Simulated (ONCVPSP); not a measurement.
Pseudopotentials across the periodic table

Generated with ld1.x 7.5 (TM, RRKJ, ultrasoft, PAW), atompaw 4.2 or ONCVPSP 4.0.1. The cutoff is in Ry: for ld1.x and atompaw files where the sum of valence levels is converged to 10 mRy in a Bessel basis, for ONCV files where the hardest occupied wave has 1 mHa per electron of residual kinetic energy. The error is the largest all-electron minus pseudo excitation energy over each file’s own four to seven test configurations (ionisations up to +4, promotions, holes and added fractions of an electron), all of which were solved. The labels leave out finer settings (local radius, basis sizes, second energies), which also bear on the numbers. Spin-polarised tests are not counted. The rows are a selection from randomly drawn settings: files with unsolved tests, undetermined cutoffs or missed reference levels are left out.

A true bound ghost makes a file unfit for plane-wave use even where its test errors are small: the radial tests pick states by their node count and pass the ghost by.

| element | potential | cutoff (Ry) | largest error (meV) | bound ghosts |
| --- | --- | --- | --- | --- |
| Zn | ONCV, PBE, scalar-relativistic, rc 1.15/1.30/0.75 (spd), local smoothed, core correction yes, reference 3s2 3p6 3d10 4s1 4p1, qcut 11.1/11.4/14, projectors 2/2/2 | 736 | +14 | none |
| Zr | ONCV, revPBE, scalar-relativistic, rc 2.10/1.64/3.26 (spd), local smoothed, core correction yes, reference 4s2 4p6 4d2.5 5s1.5, qcut 7.2/6.4/4.3, projectors 2/3/2 | 31 | +165 | none |
| Rh | ONCV, LDA (Perdew-Wang 92), scalar-relativistic, rc 1.65/1.40/1.50 (spd), local smoothed, core correction yes, reference 4s2 4p6 4d6, qcut 7.8/6.9/12.1, projectors 2/2/1 | 66 | +17 | none |
| Er | ONCV, PBE, scalar-relativistic, rc 3.35/3.35/2.45/3.25 (spdf), local smoothed, core correction yes, reference 5d1 6s1.5, qcut 1.8/2.2/3.7/3.1, projectors 1/1/1/1 | 25 | -302 | s, p |
| Pt | ONCV, PBE, non-relativistic, rc 1.60/1.65/1.95 (spd), local s, core correction no, reference 5s2 5p6 5d9, qcut 7.8/7/7.4, projectors 0/2/3 | 45 | +672 | none |
| Ra | ONCV, PBE, scalar-relativistic, rc 3.05/2.55/3.05 (spd), local smoothed, core correction yes, reference 6s2 6p6 7s1.5, qcut 4.9/5.8/3.3, projectors 3/2/2 | 22 | -18 | none |
| Ra | ONCV, PBE, scalar-relativistic, rc 3.25/3.60/3.15 (spd), local smoothed, core correction yes, reference 6s2 6p6 7s1.75 7p0.25, qcut 3.6/3.2/2.6, projectors 2/2/2 | 9 | -47 | none |

(1) Fill in the row for Mg: ONCV, PBE, scalar-relativistic, rc 1.45/0.80 (sp), local smoothed, core correction yes, reference 2s2 2p6 3s2, qcut 7.2/29.3, projectors 2/3.

(2) Fill in the row for Ce: ONCV, LDA (Perdew-Wang 92), fully relativistic, rc 1.80/2.20/2.55/1.90 (spdf), local smoothed, core correction no, reference 4f1 5s2 5p6 5d1, qcut 4/7.7/4/8.7, projectors 2/1/2/2.

## Answers

(1) cutoff 282 Ry, largest error -1.3 meV, bound ghosts: none.

(2) cutoff 66 Ry, largest error +42 meV, bound ghosts: none.

Timing: 9 timed runs behind this took 2.8 to 9.1 s of wall time each (median 6.5 s), on one thread (processor not recorded).
